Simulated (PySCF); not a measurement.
## What settings do to a single point of [Gd(H2S)2]3+

The sound run of [Gd(H2S)2]3+ (singlet in the valence; each metal's 4f electrons, 7 of them, lie in its core potential, out of spins and levels) uses PySCF 2.14.0, RKS BP86, Gd lcecp-1-SVP with ECP53, S def2-SVP, H def2-SVP; non-relativistic Hamiltonian with scalar-relativistic core potentials where named; density fitting; no spin-orbit coupling, grid (50, 194), threshold 1e-8 Eh and 55 cycles, at the relaxed geometry:

```xyz
7

Gd   -1.3599    0.0000    0.0000
S     0.4109    0.1416    2.2064
H     0.9146    1.4300    2.2871
H    -0.3474    0.1869    3.3660
S     0.4109   -0.1416   -2.2064
H     0.9146   -1.4300   -2.2871
H    -0.3474   -0.1869   -3.3660
```

There Gd1 has a Mulliken charge of 1.86 e and the dipole about the centre of mass is 0.24 D. Each run below changes one thing and starts from free metal ions and neutral atoms unless it says otherwise; with 55 cycles, smearing, a level shift and second-order steps follow where DIIS fails, and their cycles count. Energy shifts count from the sound run. On f atoms grids over 110 angular points are at least (60, 302).

```json
{"change": "start from a density of up to 30 smeared cycles (not counted)", "outcome": "converged", "cycles": "8", "energy shift (eV)": "0.0000", "largest force component (eV/Å)": "0.01", "charge on Gd1 (e)": "1.86", "dipole about the centre of mass (D)": "0.24"}
{"change": "grid (15, 26)", "outcome": "converged", "cycles": "11", "energy shift (eV)": "2.99", "largest force component (eV/Å)": "1.38", "charge on Gd1 (e)": "1.82", "dipole about the centre of mass (D)": "0.34"}
{"change": "spin (2S) set to 8, limit 87 cycles", "outcome": "converged", "cycles": "14", "energy shift (eV)": "25.29", "largest force component (eV/Å)": "4.32", "charge on Gd1 (e)": "0.58", "dipole about the centre of mass (D)": "8.99"}
{"change": "threshold 0.001", "outcome": "converged", "cycles": "7", "energy shift (eV)": "0.0003", "largest force component (eV/Å)": "0.02", "charge on Gd1 (e)": "1.86", "dipole about the centre of mass (D)": "0.20"}
```

(1) How does the run with this change end: all coordinates × 0.94?

Unsound on purpose, so not properties of the compound: grid (15, 26); spin (2S) set to 8, limit 87 cycles.

Forces carry noise of the integration grid, about 0.01 to 0.03 eV/Å.

A frequency check found unstable modes (1, the lowest at -39 cm⁻¹), so the relaxed geometry is a saddle point, or these are noise. An lcecp potential fixes the number of 4f electrons, so in runs with it no electron can move into or out of that shell.

Results:

(1) outcome converged, cycles 11, energy shift (eV) 0.53, largest force component (eV/Å) 2.11, charge on Gd1 (e) 1.80, dipole about the centre of mass (D) 0.42.

Cost: 7 timed runs behind this (inputs of 7 atoms) took 2.3 s to 2.6 min of wall time each (median 3.8 s), on 2 threads of Arm Neoverse V2. The hosts were shared, so the times are rough.
